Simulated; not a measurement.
Input:

Input:
```yaml
crystal:
  periodic: [false, false, false]
  atoms:
    - {symbol: Al, position_ang: [0.00014859, -0.10214327, 0.06835206]}
    - {symbol: C, position_ang: [-0.00216366, 1.48733853, -0.99529469]}
    - {symbol: H, position_ang: [-0.73084970, 2.18583221, -0.57908772]}
    - {symbol: H, position_ang: [-0.27443525, 1.22291216, -2.01903874]}
    - {symbol: H, position_ang: [0.99752483, 1.92570497, -0.97157135]}
    - {symbol: F, position_ang: [0.00209004, -1.43673534, 0.96143213]}
basis:
  gaussian:
    orbitals: def2-TZVP
hamiltonian:
  xc: {name: PBE}
total_charge: 1
relax: {f_tol: 0.003, max_steps: 100}
```

Question: Which total energy does the run end on?

Answer: -381.73829 Eh (PBE/def2-TZVP). The basis has 117 functions.

It need not be the lowest isomer of its formula.
